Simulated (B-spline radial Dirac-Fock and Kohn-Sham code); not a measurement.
**The Rf atom: differential elastic cross section for electrons at 200 eV**

Method: relativistic (Dirac) partial waves in the static field of the Dirac-Fock atom with Furness-McCarthy exchange, without polarisation or absorption potentials. Computed with a B-spline atomic structure program. Below a few hundred eV the neglected polarisation potential matters, most of all at small angles.

Input of the calculation (task.json; shells as n, l, electrons):

```json
{"items": [{
  "Z": 104,
  "q": 0,
  "cfg": [[1, 0, 2], [2, 0, 2], [2, 1, 6], [3, 0, 2], [3, 1, 6], [3, 2, 10], [4, 0, 2], [4, 1, 6], [4, 2, 10], [4, 3, 14], [5, 0, 2], [5, 1, 6], [5, 2, 10], [5, 3, 14], [6, 0, 2], [6, 1, 6], [6, 2, 2], [7, 0, 2]],
  "A": 267,
  "rrms": 5.9532,
  "do": "elastic",
  "energies": [[200, 0]],
  "theta": [0, 1, 2, 3, 5, 7, 10, 15, 20, 25, 30, 40, 50, 60, 70, 80, 90, 100, 110, 120, 130, 140, 150, 160, 170, 180]
}]}
```

Run with: `python xray2_run.py task.json out`

```
θ (°)  dσ/dΩ (a₀²/sr)  Sherman function
    0             113             0.000
    1             111             0.000
    2             107             0.000
    3             100             0.001
    5            81.7             0.001
    7            60.6             0.001
   10            32.8             0.000
   15            8.10            -0.020
   20            1.70            -0.146
   25            1.18            -0.173
   30            1.41            -0.052
   40           0.999             0.203
   50           0.504             0.480
   60           0.316             0.177
   70           0.299            -0.500
   80           0.716            -0.296
   90            1.14            -0.114
  100           0.804            -0.013
  110           0.161             0.310
  120           0.241             0.166
  130           0.747             0.008
  140           0.569            -0.034
  150          0.0907            -0.368
  160           0.957            -0.041
  170            3.18            -0.009
  180            4.42             0.000
```

Problem. What integrated cross sections go with this distribution?

Solution. The total elastic cross section is 17.0 a₀², the first transport cross section 8.25 a₀² and the second, weighted with (3/2) sin²θ, 7.87 a₀². The mean deflection is ⟨1 − cos θ⟩ = 0.486, and 24 % of the collisions scatter beyond 90°.

On this grid of angles the cross section has minima near 25°, 70°, 110°, 150°, from interference among the few low partial waves with large phase shifts.
